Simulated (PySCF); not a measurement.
Ligand-field analysis of [Cr(NCSe)4]2-

The complex [Cr(NCSe)4]2- (charge -2) contains Cr(II), shell d4. The structure is a PBE0-D3(BJ)/def2-SVP, IEF-PCM water geometry optimised for multiplicity 5; coordination square planar, point group Cs, metal–donor distances 2.01 Å.

```
13

Cr    0.000    0.000    0.000
N     2.011    0.000    0.091
C     3.183    0.000    0.201
Se    4.946    0.000    0.366
N    -2.009    0.000    0.091
C    -3.180    0.000    0.206
Se   -4.942    0.000    0.382
N     0.003    2.010   -0.096
C     0.013    3.180   -0.219
Se    0.030    4.940   -0.410
N     0.003   -2.010   -0.096
C     0.013   -3.180   -0.219
Se    0.030   -4.940   -0.410
```

Method (PySCF 2.14, density fitting): CASSCF(4,5) with orbitals averaged over all microstates of the shell, strongly contracted NEVPT2 on the averaged canonical orbitals; basis x2c-TZVPall on the metal, x2c-SVPall elsewhere; spin-free X2C; IEF-PCM water; spin-orbit coupling by state interaction with the mean-field operator over all roots.

Spin-free states:

```json
{"2S+1": "5", "deg.": "1", "symmetry": "5A'", "free-ion term": "5D 1.00", "CASSCF / cm⁻¹": "0", "NEVPT2 / cm⁻¹": "0", "f(ED)": "–", "occupations": "1.0 1.0 1.0 1.0 0.0"}
{"2S+1": "3", "deg.": "1", "symmetry": "3A'", "free-ion term": "3H 0.69", "CASSCF / cm⁻¹": "19488", "NEVPT2 / cm⁻¹": "18044", "f(ED)": "–", "occupations": "1.0 1.0 1.0 1.0 0.0"}
{"2S+1": "3", "deg.": "2", "symmetry": "–", "free-ion term": "3H 0.69", "CASSCF / cm⁻¹": "19588", "NEVPT2 / cm⁻¹": "18309", "f(ED)": "–", "occupations": "0.8 1.1 1.1 1.0 0.0"}
{"2S+1": "3", "deg.": "1", "symmetry": "3A''", "free-ion term": "3H 0.71", "CASSCF / cm⁻¹": "19677", "NEVPT2 / cm⁻¹": "18473", "f(ED)": "–", "occupations": "0.8 1.0 1.0 1.2 0.0"}
{"2S+1": "5", "deg.": "1", "symmetry": "5A''", "free-ion term": "5D 1.00", "CASSCF / cm⁻¹": "16395", "NEVPT2 / cm⁻¹": "19996", "f(ED)": "4.7e-08", "occupations": "1.0 1.0 1.0 0.0 1.0"}
{"2S+1": "3", "deg.": "1", "symmetry": "3A'", "free-ion term": "3F 0.30", "CASSCF / cm⁻¹": "22514", "NEVPT2 / cm⁻¹": "20449", "f(ED)": "–", "occupations": "0.8 1.2 0.4 1.6 0.0"}
{"2S+1": "3", "deg.": "1", "symmetry": "3A''", "free-ion term": "3F 0.30", "CASSCF / cm⁻¹": "22517", "NEVPT2 / cm⁻¹": "20452", "f(ED)": "–", "occupations": "0.8 0.4 1.2 1.6 0.0"}
{"2S+1": "3", "deg.": "1", "symmetry": "3A'", "free-ion term": "3G 0.50", "CASSCF / cm⁻¹": "22642", "NEVPT2 / cm⁻¹": "20598", "f(ED)": "–", "occupations": "1.0 1.0 1.0 1.0 0.0"}
{"2S+1": "3", "deg.": "1", "symmetry": "3A'", "free-ion term": "3F 0.46", "CASSCF / cm⁻¹": "24000", "NEVPT2 / cm⁻¹": "21444", "f(ED)": "–", "occupations": "1.0 1.0 1.0 1.0 0.1"}
{"2S+1": "3", "deg.": "1", "symmetry": "3A''", "free-ion term": "3P 0.51", "CASSCF / cm⁻¹": "24305", "NEVPT2 / cm⁻¹": "21974", "f(ED)": "–", "occupations": "0.6 1.0 1.0 1.4 0.1"}
{"2S+1": "3", "deg.": "1", "symmetry": "3A''", "free-ion term": "3F 0.42", "CASSCF / cm⁻¹": "25444", "NEVPT2 / cm⁻¹": "22381", "f(ED)": "–", "occupations": "1.4 1.2 0.5 0.8 0.1"}
{"2S+1": "3", "deg.": "1", "symmetry": "3A'", "free-ion term": "3F 0.42", "CASSCF / cm⁻¹": "25448", "NEVPT2 / cm⁻¹": "22384", "f(ED)": "–", "occupations": "1.4 0.5 1.2 0.8 0.1"}
{"2S+1": "5", "deg.": "1", "symmetry": "5A''", "free-ion term": "5D 1.00", "CASSCF / cm⁻¹": "19920", "NEVPT2 / cm⁻¹": "22876", "f(ED)": "1.1e-05", "occupations": "1.0 1.0 0.0 1.0 1.0"}
{"2S+1": "5", "deg.": "1", "symmetry": "5A'", "free-ion term": "5D 1.00", "CASSCF / cm⁻¹": "19925", "NEVPT2 / cm⁻¹": "22880", "f(ED)": "1.3e-05", "occupations": "1.0 0.0 1.0 1.0 1.0"}
{"2S+1": "5", "deg.": "1", "symmetry": "5A'", "free-ion term": "5D 1.00", "CASSCF / cm⁻¹": "20440", "NEVPT2 / cm⁻¹": "24003", "f(ED)": "9.6e-05", "occupations": "0.0 1.0 1.0 1.0 1.0"}
{"2S+1": "1", "deg.": "1", "symmetry": "1A'", "free-ion term": "1I 0.85", "CASSCF / cm⁻¹": "27758", "NEVPT2 / cm⁻¹": "25946", "f(ED)": "–", "occupations": "1.0 0.9 0.9 1.2 0.0"}
{"2S+1": "1", "deg.": "2", "symmetry": "–", "free-ion term": "1I 0.87", "CASSCF / cm⁻¹": "27778", "NEVPT2 / cm⁻¹": "26067", "f(ED)": "–", "occupations": "0.9 0.9 0.9 1.1 0.0"}
{"2S+1": "1", "deg.": "1", "symmetry": "1A'", "free-ion term": "1I 0.87", "CASSCF / cm⁻¹": "27690", "NEVPT2 / cm⁻¹": "26075", "f(ED)": "–", "occupations": "0.9 1.0 1.0 1.1 0.0"}
{"2S+1": "1", "deg.": "1", "symmetry": "1A'", "free-ion term": "1G 0.63", "CASSCF / cm⁻¹": "30957", "NEVPT2 / cm⁻¹": "26586", "f(ED)": "–", "occupations": "1.5 0.5 0.5 1.5 0.0"}
{"2S+1": "3", "deg.": "1", "symmetry": "3A''", "free-ion term": "3F 0.61", "CASSCF / cm⁻¹": "29705", "NEVPT2 / cm⁻¹": "27619", "f(ED)": "–", "occupations": "0.8 1.0 1.0 0.9 0.3"}
{"2S+1": "1", "deg.": "1", "symmetry": "1A''", "free-ion term": "1G 0.81", "CASSCF / cm⁻¹": "31009", "NEVPT2 / cm⁻¹": "28233", "f(ED)": "–", "occupations": "0.4 1.0 1.0 1.6 0.0"}
{"2S+1": "1", "deg.": "1", "symmetry": "1A'", "free-ion term": "1G 0.80", "CASSCF / cm⁻¹": "31647", "NEVPT2 / cm⁻¹": "28797", "f(ED)": "–", "occupations": "0.5 1.5 0.6 1.4 0.1"}
{"2S+1": "1", "deg.": "1", "symmetry": "1A''", "free-ion term": "1G 0.80", "CASSCF / cm⁻¹": "31650", "NEVPT2 / cm⁻¹": "28801", "f(ED)": "–", "occupations": "0.5 0.6 1.5 1.4 0.1"}
{"2S+1": "1", "deg.": "1", "symmetry": "1A''", "free-ion term": "1G 0.56", "CASSCF / cm⁻¹": "33568", "NEVPT2 / cm⁻¹": "30658", "f(ED)": "–", "occupations": "0.9 1.0 1.0 0.9 0.1"}
{"2S+1": "3", "deg.": "1", "symmetry": "3A''", "free-ion term": "3H 0.57", "CASSCF / cm⁻¹": "32184", "NEVPT2 / cm⁻¹": "31221", "f(ED)": "–", "occupations": "0.8 1.3 0.8 0.7 0.5"}
```

Only the lowest 25 spin-free levels are listed. Energies are counted from the ground state at NEVPT2 level. Weights follow the labels. f(ED) is the electric-dipole oscillator strength from the ground state at the fixed geometry, without vibronic coupling; occupations, where given, run over the ligand-field orbitals from the lowest.

## Ligand-field fit

| cm⁻¹ | CASSCF |
| --- | --- |
| B | 934 |
| B, free ion | 1040 |
| C | 3539 |
| C, free ion | 3845 |
| rms of the fit | 357 |

```
orbital  CASSCF / cm⁻¹  metal share  main function
      1              0         0.94        z2 1.00
      2            841         0.97        xz 1.00
      3            845         0.97        yz 1.00
      4           3721         0.95        xy 1.00
      5          21410         0.91     x2-y2 1.00
```

Angular-overlap fit (CASSCF, isotropic π): NCSe eσ = 7905, eπ = 1487; eds = 1406 cm⁻¹ (rms 1).

ζ = 228 cm⁻¹, against 239 for the free ion.

## Spin-orbit levels

```tsv
E / cm⁻¹	deg.	make-up
0.0	2	1.00 5A'
4.4	2	1.00 5A'
5.9	1	1.00 5A'
18042.2	2	1.00 3A'
18048.4	1	1.00 3A'
18287.2	1	0.98 3H
18301.7	1	1.00 3H
18307.3	1	1.00 3H
18309.7	1	0.98 3H
18310.5	1	0.98 3H
18319.5	1	1.00 3H
18470.3	1	0.98 3A''
18470.3	1	0.98 3A''
18478.5	1	0.98 3A''
19956.5	1	0.97 5A''
19965.7	2	0.97 5A''
```

Only the lowest levels are listed: 20 of 210 states.

Magnetism:

The ground multiplet follows a spin Hamiltonian with S = 2, g = 1.982, 1.998, 1.998, D = -1.48 cm⁻¹, E/|D| = 0.00 (spin-orbit part alone); the lowest levels hold 100 % of the spin-free ground state. μeff is 4.89 μB at 300 K and 4.85 μB at 10 K; the spin-only value is 4.90 μB.

| T / K | χT / cm³ K mol⁻¹ | μeff / μB |
| --- | --- | --- |
| 2 | 2.538 | 4.50 |
| 5 | 2.853 | 4.78 |
| 10 | 2.942 | 4.85 |
| 20 | 2.969 | 4.87 |
| 30 | 2.974 | 4.88 |
| 50 | 2.978 | 4.88 |
| 75 | 2.980 | 4.88 |
| 100 | 2.981 | 4.88 |
| 150 | 2.983 | 4.88 |
| 200 | 2.985 | 4.89 |
| 250 | 2.987 | 4.89 |
| 300 | 2.989 | 4.89 |

Powder magnetisation at 2 K: 1.07 μB at 0.5 T, 1.84 μB at 1 T, 2.69 μB at 2 T, 3.14 μB at 3 T, 3.61 μB at 5 T, 3.80 μB at 7 T.

NEVPT2 lifts 5A'' from 16395 to 19996 cm⁻¹; on the d shell alone such lifts tend to overshoot. Gaps between spin states lean to high spin in this active space. The geometry optimisation stopped short of its thresholds.

The job took 2.4 min on one thread of Intel Xeon Platinum 8488C (shared host), with 288 basis functions and a peak of 1.6 GiB, launched as `OMP_NUM_THREADS=1 python lf_run.py task.json out`.
